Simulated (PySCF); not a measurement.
HN2 (SMILES N#[NH+]), charge +1, singlet, geometry from GFN2-xTB.

PySCF was given this input:
```python
from pyscf import gto, scf, dft

mol = gto.M(
    atom='''
N    -0.000000   -0.000000   -0.644814
N     0.000000    0.000000    0.435382
H     0.000000    0.000000    1.466024
''',
    basis='pc-2',
    charge=1,
    spin=0,
    verbose=4,
)

mf = dft.RKS(mol)
mf.xc = 'm062x'
mf = mf.density_fit(auxbasis='def2-universal-jkfit')
mf.kernel()
```

What number of basis functions does DF-M062X/pc-2 in PySCF give?

74

Estimate the nuclear repulsion energy that DF-M062X/pc-2 returns for this input.

29.3536 Eh

Estimate the Mulliken (on the basis functions themselves) charges in atom order that DF-M062X/pc-2 returns for this input.

N1 0.32, N2 0.32, H3 0.37
